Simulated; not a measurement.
All-electron atom: Hf+ in [Kr] 4d10 4f14 5s2 5p5.75 5d1 6s2 7s0.25 (fractional occupations, a model configuration). Calculated with a radial shooting solver on a logarithmic mesh with Libxc functionals: non-relativistic Kohn-Sham, Tao-Mo meta-GGA, spin-unpolarised, spherical densities, point nucleus; meta-GGA in the generalised Kohn-Sham scheme; relativity is left out, which matters for an element this heavy.

Normalised radial functions P(r) = r R(r), r in bohr:

```
   r/bohr * 7s (the largest magnitude, 0.448, reaches the edge; | marks zero)
 0.001349                             *
 0.001888                             *
 0.002621                             |*
 0.003667                             |*
 0.005091                             |*
 0.007124                             |*
  0.00989                             |*
  0.01384                             |*
  0.01921                             |*
  0.02688                             *
  0.03732                            *|
  0.05222                           * |
  0.07249                           * |
   0.1014                             *
   0.1408                             | *
   0.1971                             |  *
   0.2735                            *|
   0.3828                         *   |
   0.5314                           * |
   0.7436                             |    *
    1.041                             |      *
    1.444                             *
    2.021                   *         |
    2.806                  *          |
    3.926                             |*
    5.451                             |                *
    7.627                             |                          *
    10.59                             |                *
    14.82                             |    *
    20.57                             *
```

7s: eigenvalue -3.674 eV, 6 radial nodes at r = 0.0268, 0.101, 0.255, 0.585, 1.44, 3.88 bohr, <r> = 8.01 bohr, 90 % of the charge inside 11.0 bohr.

Timing: the run behind this needed 0.2 s on one thread (processor not recorded).
